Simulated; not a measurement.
Basis-set extrapolation for CH4Cl2OSi (`CO[SiH](Cl)Cl`) (PBE0-D4/def2-TZVP geometry, frozen core). Multiplicity 1, RHF reference.

```tsv
	def2-TZVPP	def2-QZVPP
HF	-1323.232271	-1323.272809
MP2 correlation	-0.903276	-0.983314
CCSD(T) correlation	-0.993597	not run
```

Energies in hartree. Use E(X) = E(∞) + A·exp(−7.88·√X) for Hartree–Fock and E(X) = E(∞) + B·X^(−2.97) for correlation, with X = 3 and 4, and add CCSD(T) minus MP2 of the smaller set to the MP2 limit.

Problem. What is the CCSD(T) energy at the basis-set limit?

Solution. HF limit: -1323.272809 + (-0.040538) × 0.13774 = -1323.27839. MP2 limit: -0.983314 + (-0.080038) × 0.74074 = -1.04260. Higher-order term: -0.993597 − (-0.903276) = -0.09032. Total: -1324.41131 hartree, 116.4 kcal/mol below CCSD(T)/def2-TZVPP.

Wall-clock times of runs on this molecule (9 atoms): PBE0-D4/def2-TZVPP single point, 3.3 s; PBE0-D4/def2-TZVP vibrational analysis, 2.3 min. They ran on 4 threads of Arm Neoverse V1. The hosts were shared, so the times are rough. The program was a development build.
